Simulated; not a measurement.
A nudged elastic band was laid between two geometries of BH6N3 + H3P (14 atoms, charge 0, multiplicity 1).

Level of theory: RKS PBE0-D4/def2-SVP.

```json
{
  "movable images": "9",
  "climbing image": "yes",
  "spring": "5.0 eV/Å²",
  "optimiser": "quadratic models (default)",
  "start path": "through a guess of the saddle point",
  "force threshold": "0.03 eV/Å",
  "iteration limit": "60",
  "end points": "relaxed"
}
```

First end point:

```xyz
14
Properties=species:S:1:pos:R:3
B 0.107 -0.375 0.063
N 0.131 -0.912 1.389
H -0.701 -1.239 1.856
H 0.980 -1.248 1.818
N 1.328 -0.126 -0.637
H 2.214 -0.128 -0.152
H 1.341 0.480 -1.446
N -1.147 -0.041 -0.543
H -2.027 -0.374 -0.178
H -1.210 0.242 -1.510
P -0.892 2.869 0.786
H -2.272 2.526 0.900
H -0.978 3.860 1.818
H -0.467 1.841 1.677
```

Last end point:

```xyz
14
Properties=species:S:1:pos:R:3
B -0.283 0.841 -0.548
N 0.164 -0.579 2.602
H 0.337 0.290 3.106
H 0.556 -0.439 1.669
N 1.032 0.308 -0.527
H 1.283 -0.569 -0.964
H 1.833 0.850 -0.238
N -1.362 0.139 -1.124
H -1.260 -0.741 -1.614
H -2.309 0.485 -1.108
P -0.545 2.628 0.194
H -1.955 2.523 0.399
H -0.235 2.251 1.535
H -0.845 -0.612 2.461
```

**Question.** What changes between the two ends?

**Answer.** Bonds broken: B1–N2, P11–H14. Bonds formed: B1–P11, N2–H14. BH6N3 + H3P becomes BH6N2P + H3N.

**Question.** What energy profile does the band end with?

**Answer.** The forces met the threshold. The highest image is number 4 of 0 to 10, 1.71 eV above the first end and 1.14 eV above the last; the last end lies 0.58 eV above the first. The profile has 3 maxima (images 1, 4, 6) with wells between them (images 3, 5): this band takes more than one step, which may be the mechanism or a detour left from its start path. Neighbouring images differ by up to 1.7 eV, so the band resolves the path poorly. A vibrational analysis at the climbing image gives one clearly imaginary mode, 521i cm⁻¹: a first-order saddle point. The orbitals stay closed-shell, which can raise the energy where a bond breaks towards radicals; this wasn't checked here.

```json
{"image": "0", "path coordinate (Å)": "0.00", "energy (eV)": "0.00", "B1–N2 (Å)": "1.43", "P11–H14 (Å)": "1.43", "B1–P11 (Å)": "3.47"}
{"image": "1", "path coordinate (Å)": "1.51", "energy (eV)": "0.19", "B1–N2 (Å)": "1.42", "P11–H14 (Å)": "1.42", "B1–P11 (Å)": "3.47"}
{"image": "2", "path coordinate (Å)": "3.02", "energy (eV)": "0.18", "B1–N2 (Å)": "1.42", "P11–H14 (Å)": "1.43", "B1–P11 (Å)": "3.48"}
{"image": "3", "path coordinate (Å)": "4.52", "energy (eV)": "0.04", "B1–N2 (Å)": "1.43", "P11–H14 (Å)": "1.43", "B1–P11 (Å)": "3.39"}
{"image": "4", "path coordinate (Å)": "6.03", "energy (eV)": "1.71", "B1–N2 (Å)": "1.57", "P11–H14 (Å)": "2.15", "B1–P11 (Å)": "2.73"}
{"image": "5", "path coordinate (Å)": "7.89", "energy (eV)": "0.81", "B1–N2 (Å)": "1.70", "P11–H14 (Å)": "2.97", "B1–P11 (Å)": "2.02"}
{"image": "6", "path coordinate (Å)": "9.76", "energy (eV)": "0.91", "B1–N2 (Å)": "1.73", "P11–H14 (Å)": "3.51", "B1–P11 (Å)": "2.02"}
{"image": "7", "path coordinate (Å)": "11.62", "energy (eV)": "0.89", "B1–N2 (Å)": "2.62", "P11–H14 (Å)": "4.20", "B1–P11 (Å)": "1.96"}
{"image": "8", "path coordinate (Å)": "13.48", "energy (eV)": "0.66", "B1–N2 (Å)": "3.22", "P11–H14 (Å)": "4.26", "B1–P11 (Å)": "1.96"}
{"image": "9", "path coordinate (Å)": "15.34", "energy (eV)": "0.62", "B1–N2 (Å)": "3.37", "P11–H14 (Å)": "4.05", "B1–P11 (Å)": "1.95"}
{"image": "10", "path coordinate (Å)": "17.20", "energy (eV)": "0.58", "B1–N2 (Å)": "3.48", "P11–H14 (Å)": "3.97", "B1–P11 (Å)": "1.95"}
```

**Question.** What is the geometry of the highest image?

**Answer.** 
```xyz
14
Properties=species:S:1:pos:R:3:forces:R:3
B -0.045 0.007 0.037 0.00 0.00 0.00
N -0.101 -0.140 1.602 0.00 0.00 0.00
H -0.785 -0.832 1.919 0.00 0.00 0.00
H 0.808 -0.334 2.027 0.00 0.00 0.00
N 1.268 0.020 -0.519 0.00 0.00 0.00
H 1.339 0.156 -1.521 0.00 0.00 0.00
H 1.973 0.578 -0.055 0.00 0.00 0.00
N -1.184 -0.519 -0.641 0.00 0.00 0.00
H -2.101 -0.317 -0.259 0.00 0.00 0.00
H -1.208 -0.421 -1.649 0.00 0.00 0.00
P -0.780 2.598 0.472 0.00 0.00 0.00
H -2.094 2.454 1.037 0.00 0.00 0.00
H -0.264 3.229 1.656 0.00 0.00 0.00
H -0.416 0.895 1.736 0.00 0.00 0.00
```

The run took 9.2 min on 4 threads of Arm Neoverse V2 (shared host), peak memory 0.29 GiB.
